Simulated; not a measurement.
Breaking the Sn1–H2 bond in HISn (SMILES [SnH][I]) (multiplicity 1 held, fragments rigid). Energies count from the point at 1.783 Å.
Geometry at that point (charge 0, multiplicity 1):
| atom | x (Å) | y (Å) | z (Å) |
|---|---|---|---|
| Sn | 0.4523 | 0.9150 | 0.9654 |
| H | 0.7303 | 2.1769 | -0.2634 |
| I | -0.4405 | -0.9043 | -0.9058 |

Restricted levels (R-, RO-) in cc, def2 and unpolarised 6-31G sets keep to the state of the molecule at rest. Unrestricted levels (U-) break spin symmetry where that is lower. Active spaces are followed from a long bond inwards. Levels need not reach the same state.

Frozen-core correlation. Filled d and f shells under p-block atoms count as core.

Programs: an electronic-structure code with Gaussian orbitals. Each number belongs to the level named beside it. In def2 rows elements past Kr take small-core potentials, without spin–orbit coupling.

| level | energy at R = 5.706 Å (kJ/mol) |
|---|---|
| R-PBE/def2-TZVPP | 354.0 |
| R-r2SCAN/def2-TZVPP | 386.6 |
| R-CCSD/def2-TZVPP | 302.7 |
| R-CCSD(T)/def2-TZVPP | 184.0 |
| U-CCSD(T)/def2-TZVPP | 264.1 |
| CASSCF(2,2)/def2-TZVPP | [?] |
| SC-NEVPT2 on CASSCF(2,2)/def2-TZVPP | [?] |
| FIC-MRCISD on CASSCF(2,2)/def2-TZVPP | 261.8 |
| FIC-MRCISD+Q on CASSCF(2,2)/def2-TZVPP | 265.2 |

At this distance restricted coupled cluster has broken down: R-CCSD ends too high and R-CCSD(T) falls far too low, which is a failure of the method and not the bond's true energy.

Task: Some entries are withheld; supply them.

Result: 
- CASSCF(2,2)/def2-TZVPP, energy at R = 5.706 Å (kJ/mol): 234.5
- SC-NEVPT2 on CASSCF(2,2)/def2-TZVPP, energy at R = 5.706 Å (kJ/mol): 248.9

Doubts at one or more of the structures used: a restricted determinant that unrestricted orbitals would lower (R-PBE/def2-TZVPP, R-r2SCAN/def2-TZVPP, R-CCSD/def2-TZVPP, R-CCSD(T)/def2-TZVPP); other coupled-cluster roots lie near (R-CCSD/def2-TZVPP, R-CCSD(T)/def2-TZVPP); T1 above 0.05 (R-CCSD/def2-TZVPP, R-CCSD(T)/def2-TZVPP); a spin-contaminated determinant (U-CCSD(T)/def2-TZVPP).
